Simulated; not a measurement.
Coulomb parameter of the 6d shell of the dubnium ion Db2+ in the model configuration [Rn] 5f14 6d2 7s1, as a second difference U = [E(n + 1) + E(n - 1) - 2 E(n)] / (1)^2 with all orbitals relaxed. "Bare": the charge of the atom changes with n. "Screened": the 7s shell takes up the change at fixed total charge, which measures U(6d,6d) + U(7s,7s) - 2 U(6d,7s). Method: scalar-relativistic Kohn-Sham, r2SCAN, spin-unpolarised, spherical densities, finite nucleus; meta-GGA in the generalised Kohn-Sham scheme; Fermi nuclear charge, rms radius 5.96 fm (estimated from 0.836 A^(1/3) + 0.57 fm); computed with a radial shooting solver on a logarithmic mesh with Libxc functionals.

| case | configuration | E - E(n) (eV) |
|---|---|---|
| start | [Rn] 5f14 6d2 7s1 | 0.000 |
| bare +1 | [Rn] 5f14 6d3 7s1 | -14.006 |
| bare -1 | [Rn] 5f14 6d1 7s1 | 23.446 |
| screened +1 | [Rn] 5f14 6d3 | 1.962 |
| screened -1 | [Rn] 5f14 6d1 7s2 | -1.874 |

U(bare) = 9.440 eV, U(screened by 7s) = 0.088 eV, against the Slater integral F0(6d,6d) = 11.437 eV with frozen orbitals.

Run times: 5 timed runs behind this took 0.21 to 0.24 s of wall time each (median 0.23 s), on one thread (processor not recorded).
